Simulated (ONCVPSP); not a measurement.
# Pseudopotential generation for terbium (Tb): ONCV, PBE, scalar-relativistic.

terbium (Tb), optimised norm-conserving Vanderbilt (ONCV), made with ONCVPSP 4.0.1 (PBE, scalar-relativistic). Core [Kr] 4d10, reference 4f9 5s2 5p6 6s2. Waves: 5s+6s: rc 1.75 bohr, ncon 4, nbas 7, qcut 9.1 1/bohr, 2 projectors; 5p: rc 2.00 bohr, ncon 4, nbas 8, qcut 7 1/bohr, 2 projectors, debl 3.1 Ha; d scattering state at 0.29 Ha: rc 1.65 bohr, ncon 5, nbas 8, qcut 6.3 1/bohr, 2 projectors, debl 2.4 Ha; 4f: rc 1.00 bohr, ncon 4, nbas 9, qcut 14.1 1/bohr, 1 projector. Local part: polynomial inside 0.90 bohr (lpopt 4, dvloc0 0 Ha). Core correction: Teter function, fcfact 3, rcfact 1.55.

All-electron outer shells of the reference configuration (PBE, scalar-relativistic, ld1.x):

```tsv
shell	level (eV)	outermost node (bohr)	outermost maximum (bohr)
5s	-47.48	0.64	1.18
5p	-24.83	0.69	1.35
6s	-3.70	1.60	3.54
4f	-3.03	–	0.56
```

**Question.** Is a potential produced?

**Answer.** No. ONCVPSP 4.0.1 stopped with "sratom123: lschfb convergence ERROR n,l,iter= 4 3 4": the all-electron bound-state solver failed for one shell.

The ONCVPSP run behind this lasted 0.04 s of wall time on one thread (processor not recorded).
